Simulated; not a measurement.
Compare A (`CN([SiH3])[SiH2]O`) with its isomer B (`C[SiH2][SiH](N)O`).

Computed with an electronic-structure code on PBE0-D4/def2-TZVP structures; ΔE is electronic, products minus reactants. CCSD(T)/CBS adds triple-zeta CCSD(T) − MP2 to the extrapolated MP2 energy (def2 sets, frozen cores). DFT in def2-TZVPP. B3LYP here is the variant with VWN-RPA as its local correlation; programs differ in this. One conformer a species, not always the lowest.

A:

Z-matrix (Å, degrees):
```
C
N 1 1.461
H 1 1.095 2 111.0
H 1 1.094 2 110.6 3 -118.7
H 1 1.096 2 112.4 3 120.6
Si 2 1.730 1 116.0 3 -47.9
Si 2 1.719 1 119.4 3 139.7
H 6 1.483 2 108.5 1 179.4
H 6 1.490 2 109.8 1 58.6
H 6 1.491 2 111.6 1 -59.9
O 7 1.648 2 116.0 1 84.5
H 7 1.477 2 108.4 1 -158.6
H 7 1.489 2 106.0 1 -36.3
H 11 0.958 7 118.2 2 -75.3
```

B:

```xyz
14

C    -2.107    0.813    0.839
Si   -0.746    0.885   -0.450
Si    1.112   -0.407    0.139
N     2.107   -0.676   -1.226
O     0.432   -1.757    0.823
H    -2.403   -0.223    1.013
H    -2.986    1.378    0.518
H    -1.762    1.229    1.788
H    -0.308    2.294   -0.671
H    -1.257    0.383   -1.762
H     2.033    0.232    1.126
H     3.108   -0.749   -1.167
H     1.751   -0.968   -2.120
H     1.027   -2.434    1.149
```

**Question.** Which is lower in electronic energy at CCSD(T)/CBS, and by how much? (Estimate.)

**Answer.** Computed: B, by 4.8 kcal/mol.

**Question.** Give E(B) − E(A) in kcal/mol with B3LYP, B3LYP-D4, B2PLYP, MP2/def2-TZVPP, PBE0-D4, r2SCAN-D4, ωB97M-V. (An estimate is asked.)

**Answer.** The calculation gave: B3LYP -5.8, B3LYP-D4 -4.8, B2PLYP -4.4, MP2/def2-TZVPP -2.8, PBE0-D4 -8.0, r2SCAN-D4 -7.0, ωB97M-V -4.4. None reverses the order clearly.

Largest T1 diagnostic: 0.011.

In def2-TZVPP, CCSD(T) changes the Hartree–Fock value by −2.8 kcal/mol (the triples alone add −0.2 kcal/mol) and MP2 changes it by −1.9 kcal/mol. From PBE to PBE0 (25 % exact exchange), in def2-TZVPP and without D4, E(B) − E(A) moves by +1.3 kcal/mol.

Wall-clock times of runs on species here (14 atoms): PBE0-D4/def2-TZVPP single point (2 runs), 3.6 to 10 s each on 2 to 4 threads, plus one NVIDIA H100 GPU for one of the runs; CCSD(T)/def2-TZVPP single point (2 runs), 11 s to 9.9 min each on 2 to 4 threads, plus one NVIDIA H100 GPU for one of the runs. They ran on AMD EPYC 7B13 or AMD EPYC 7R13. The hosts and some GPUs were shared, and the program was a development build.
